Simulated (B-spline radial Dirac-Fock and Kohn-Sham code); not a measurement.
## Scattering functions of Cf¹³⁺

System: Cf¹³⁺ in the configuration 1s2 2s2 2p6 3s2 3p6 3d10 4s2 4p6 4d10 4f14 5s2 5p6 5d10 5f3 6s2 6p2.

Input file task.json (cfg lists n, l and occupation; rrms is the nuclear radius in fm):

```json
{"items": [{
  "Z": 98,
  "q": 13,
  "cfg": [[1, 0, 2], [2, 0, 2], [2, 1, 6], [3, 0, 2], [3, 1, 6], [3, 2, 10], [4, 0, 2], [4, 1, 6], [4, 2, 10], [4, 3, 14], [5, 0, 2], [5, 1, 6], [5, 2, 10], [5, 3, 3], [6, 0, 2], [6, 1, 2]],
  "A": 251,
  "rrms": 5.8435,
  "do": ["scatter"],
  "s": [0.0, 0.05, 0.1, 0.15, 0.2, 0.25, 0.3, 0.35, 0.4, 0.45, 0.5, 0.6, 0.7, 0.8, 0.9, 1.0, 1.1, 1.2, 1.4, 1.6, 1.8, 2.0, 2.5, 3.0, 3.5, 4.0, 5.0, 6.0],
  "pz": [0, 0.1, 0.2, 0.3, 0.4, 0.5, 0.6, 0.8, 1.0, 1.2, 1.4, 1.6, 1.8, 2.0, 2.5, 3.0, 4.0, 5.0, 7.0, 10.0, 15.0, 20.0, 30.0, 40.0, 60.0, 100.0],
  "hv_scatter": [1000, 8047.8, 17479.3, 20000, 30000, 50000, 200000, 500000]
}]}
```

Run with: `python xray_run.py task.json out`

These are calculated numbers from a B-spline atomic structure program; the model is configuration-average Dirac-Fock orbitals. f₀ is the Fourier transform of the spherical electron density, S the Waller-Hartree incoherent function, and s = sin θ/λ.

| s (Å⁻¹) | f₀ | S |
| --- | --- | --- |
| 0 | 85.000 | 0.000 |
| 0.05 | 84.571 | 0.409 |
| 0.1 | 83.319 | 1.568 |
| 0.15 | 81.336 | 3.293 |
| 0.2 | 78.762 | 5.356 |
| 0.25 | 75.763 | 7.547 |
| 0.3 | 72.504 | 9.722 |
| 0.35 | 69.136 | 11.808 |
| 0.4 | 65.783 | 13.787 |
| 0.45 | 62.534 | 15.672 |
| 0.5 | 59.446 | 17.482 |
| 0.6 | 53.860 | 20.946 |
| 0.7 | 49.066 | 24.244 |
| 0.8 | 44.964 | 27.376 |
| 0.9 | 41.429 | 30.333 |
| 1 | 38.347 | 33.116 |
| 1.1 | 35.623 | 35.712 |
| 1.2 | 33.179 | 38.101 |
| 1.4 | 28.915 | 42.225 |
| 1.6 | 25.279 | 45.617 |
| 1.8 | 22.194 | 48.541 |
| 2 | 19.657 | 51.184 |
| 2.5 | 15.458 | 57.013 |
| 3 | 13.174 | 61.874 |
| 3.5 | 11.495 | 65.679 |
| 4 | 9.921 | 68.552 |
| 5 | 7.262 | 72.554 |
| 6 | 5.674 | 75.311 |

f₀ starts at the number of electrons, 85, and has fallen to half at s ≈ 0.87 Å⁻¹. The sum of ⟨r²⟩ over the electrons is 23.42 bohr².
